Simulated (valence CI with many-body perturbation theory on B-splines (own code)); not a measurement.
# Pa85+: electric-dipole lines

Method: valence CI with perturbative core correlation (CI+MBPT): four valence electrons over a frozen Dirac-Fock core [He], a basis of 11 s, 11 p, 9 d, 7 f, 5 g, 2 h, 1 i functions for each j, with the one-electron correlation potential Σ1, the two-electron term Σ2, the three-electron term Σ3, Breit, model QED; selected CI, second order for the rest (own B-spline code, finite nucleus).

The last digits are not significant, and no measured levels were compared; by estimate large intervals hold to a few tenths of a per cent, small ones and those within an open d or f shell to about a per cent. Among the levels kept, up to 310 cm⁻¹ of a level comes from second order outside the variational space, and about a tenth of that is noise between levels of different J, which matters for small intervals.

Lines 51 to 100 of 254 in falling wavelength, among levels below 22846 eV, chosen from the strongest by gf and those to the six lowest levels. Wavelengths and rates use the calculated energies. Electric multipoles are in the length gauge, E1 and E2 with the static RPA response of the core. Weak lines are less certain than strong ones. Lines between different terms over intervals too small for the method are left out, as are lines whose strength nearly cancels. The highest levels of a list are the least certain.

Levels are named by their leading jj configuration (3d3/2^4 stands for four electrons in 3d with j = 3/2), which in mixed levels can hold well under half, so a name can repeat and another be missing. Letters in brackets count levels of one name in rising energy.

```tsv
λ vac (nm)	Upper	Lower	A (s⁻¹)	S (a.u.)
0.9799	(2s 2p1/2 2p3/2 3p3/2) J=2 [d]	(2s 2p1/2 2p3/2 3s) J=2 [c]	4.85e+12	1.13e-02
0.9780	(2s^2 2p1/2 3p3/2) J=2	(2s^2 2p1/2 3s) J=1	1.28e+13	2.95e-02
0.9770	(2s^2 2p1/2 3p3/2) J=1	(2s^2 2p1/2 3s) J=1	4.42e+12	6.11e-03
0.9770	(2s 2p1/2 2p3/2 3p3/2) J=1 [c]	(2s 2p1/2 2p3/2 3s) J=1 [c]	5.39e+12	7.44e-03
0.9765	(2s 2p1/2 2p3/2 3p3/2) J=0 [a]	(2s 2p1/2 2p3/2 3s) J=1 [a]	1.11e+13	5.10e-03
0.9743	(2s^2 2p1/2 3p3/2) J=1	(2s^2 2p1/2 3s) J=0	8.76e+12	1.20e-02
0.9730	(2s 2p1/2 2p3/2 3p3/2) J=0 [b]	(2s 2p1/2 2p3/2 3s) J=1 [b]	1.00e+13	4.55e-03
0.9727	(2s 2p1/2 2p3/2 3p3/2) J=2 [b]	(2s 2p1/2 2p3/2 3s) J=3	2.69e+12	6.11e-03
0.9699	(2s 2p1/2^2 3p3/2) J=2	(2s 2p1/2^2 3s) J=1	1.12e+13	2.53e-02
0.9696	(2s 2p1/2 2p3/2 3p3/2) J=2 [d]	(2s 2p1/2 2p3/2 3s) J=1 [b]	7.53e+12	1.69e-02
0.9681	(2s^2 2p3/2 3p3/2) J=2	(2s^2 2p3/2 3s) J=1	6.83e+12	1.53e-02
0.9679	(2s 2p1/2 2p3/2 3p3/2) J=1 [c]	(2s 2p1/2 2p3/2 3s) J=0	5.62e+12	7.55e-03
0.9670	(2s 2p1/2^2 3p3/2) J=1	(2s 2p1/2^2 3s) J=1	4.56e+12	6.10e-03
0.9629	(2s 2p1/2 2p3/2 3p3/2) J=2 [a]	(2s 2p1/2 2p3/2 3s) J=2 [a]	5.25e+12	1.16e-02
0.9615	(2s 2p1/2 2p3/2 3p3/2) J=1 [d]	(2s 2p1/2 2p3/2 3s) J=1 [b]	7.80e+12	1.03e-02
0.9614	(2s 2p1/2 2p3/2 3p3/2) J=3 [b]	(2s 2p1/2 2p3/2 3s) J=3	7.21e+12	2.22e-02
0.9590	(2s^2 2p3/2 3p3/2) J=2	(2s^2 2p3/2 3s) J=2	6.79e+12	1.48e-02
0.9409	(2s^2 2p3/2 3p3/2) J=0	(2s^2 2p3/2 3s) J=1	1.48e+13	6.09e-03
0.9298	(2s 2p1/2 2p3/2 3p3/2) J=3 [c]	(2s 2p1/2 2p3/2 3s) J=2 [b]	1.63e+12	4.52e-03
0.3766	(2s^2 2p3/2^2) J=2	(2s 2p1/2^2 2p3/2) J=1	2.90e+11	3.83e-05
0.3670	(2s^2 2p3/2^2) J=0	(2s 2p1/2^2 2p3/2) J=1	6.46e+11	1.58e-05
0.3636	(2s^2 2p3/2^2) J=2	(2s 2p1/2^2 2p3/2) J=2	3.18e+11	3.77e-05
0.2979	(2s 2p1/2 2p3/2^2) J=2 [a]	(2s^2 2p1/2 2p3/2) J=2	3.18e+11	2.07e-05
0.2967	(2s 2p1/2 2p3/2^2) J=2 [a]	(2s^2 2p1/2 2p3/2) J=1	2.55e+13	1.64e-03
0.2946	(2s 2p1/2 2p3/2^2) J=3	(2s^2 2p1/2 2p3/2) J=2	2.47e+13	2.18e-03
0.2911	(2s 2p3/2^3) J=2	(2s^2 2p3/2^2) J=2	7.89e+13	4.80e-03
0.2908	(2p1/2^2 2p3/2^2) J=2	(2s 2p1/2^2 2p3/2) J=1	7.54e+13	4.58e-03
0.2902	(2p1/2 2p3/2^3) J=1	(2s 2p1/2 2p3/2^2) J=1 [a]	1.18e+14	4.25e-03
0.2898	(2p1/2 2p3/2^3) J=2	(2s 2p1/2 2p3/2^2) J=1 [b]	3.05e+13	1.83e-03
0.2894	(2p1/2 2p3/2^3) J=2	(2s 2p1/2 2p3/2^2) J=2 [b]	1.45e+14	8.65e-03
0.2893	(2p1/2^2 2p3/2 3s) J=1	(2s 2p1/2^2 3s) J=0	5.46e+13	1.96e-03
0.2891	(2s 2p1/2 2p3/2 3p3/2) J=2 [c]	(2s^2 2p1/2 3p3/2) J=1	9.77e+13	5.82e-03
0.2890	(2p1/2 2p3/2^3) J=2	(2s 2p1/2 2p3/2^2) J=1 [a]	2.18e+13	1.30e-03
0.2890	(2s 2p3/2^3) J=1	(2s^2 2p3/2^2) J=0	5.14e+13	1.84e-03
0.2889	(2p3/2^4) J=0	(2s 2p3/2^3) J=1	3.20e+14	3.81e-03
0.2888	(2s 2p1/2 2p3/2 3p3/2) J=3 [c]	(2s^2 2p1/2 3p3/2) J=2	9.32e+13	7.76e-03
0.2881	(2s 2p1/2 2p3/2 3p1/2) J=0	(2s^2 2p1/2 3p1/2) J=1	1.12e+14	1.32e-03
0.2881	(2s 2p1/2 2p3/2 3p1/2) J=1 [b]	(2s^2 2p1/2 3p1/2) J=1	1.09e+14	3.85e-03
0.2880	(2s 2p1/2 2p3/2 3s) J=1 [b]	(2s^2 2p1/2 3s) J=1	8.23e+13	2.91e-03
0.2880	(2s 2p1/2 2p3/2 3s) J=0	(2s^2 2p1/2 3s) J=1	1.11e+14	1.31e-03
0.2880	(2s 2p1/2 2p3/2 3p1/2) J=2 [c]	(2s^2 2p1/2 3p1/2) J=1	1.00e+14	5.92e-03
0.2879	(2s 2p1/2 2p3/2 3p1/2) J=1 [c]	(2s^2 2p1/2 3p1/2) J=0	1.06e+14	3.73e-03
0.2877	(2s 2p1/2 2p3/2 3p3/2) J=0 [b]	(2s^2 2p1/2 3p3/2) J=1	1.17e+14	1.38e-03
0.2876	(2p1/2^2 2p3/2 3p1/2) J=1	(2s 2p1/2^2 3p1/2) J=0	5.26e+13	1.85e-03
0.2875	(2p1/2^2 2p3/2 3p1/2) J=2	(2s 2p1/2^2 3p1/2) J=1	7.78e+13	4.56e-03
0.2873	(2s 2p1/2 2p3/2 3p3/2) J=2 [d]	(2s^2 2p1/2 3p3/2) J=2	9.40e+13	5.50e-03
0.2872	(2s 2p1/2 2p3/2 3p3/2) J=1 [c]	(2s^2 2p1/2 3p3/2) J=1	7.59e+13	2.66e-03
0.2871	(2s 2p1/2 2p3/2 3s) J=2 [c]	(2s^2 2p1/2 3s) J=1	9.78e+13	5.71e-03
0.2869	(2s 2p1/2 2p3/2 3s) J=1 [c]	(2s^2 2p1/2 3s) J=0	7.63e+13	2.67e-03
0.2869	(2s 2p1/2 2p3/2^2) J=0	(2s^2 2p1/2 2p3/2) J=1	8.24e+13	9.61e-04
```

Time and hardware: the calculation behind this needed 3.1 min on one thread of Arm Neoverse V2. The host was shared with other jobs.
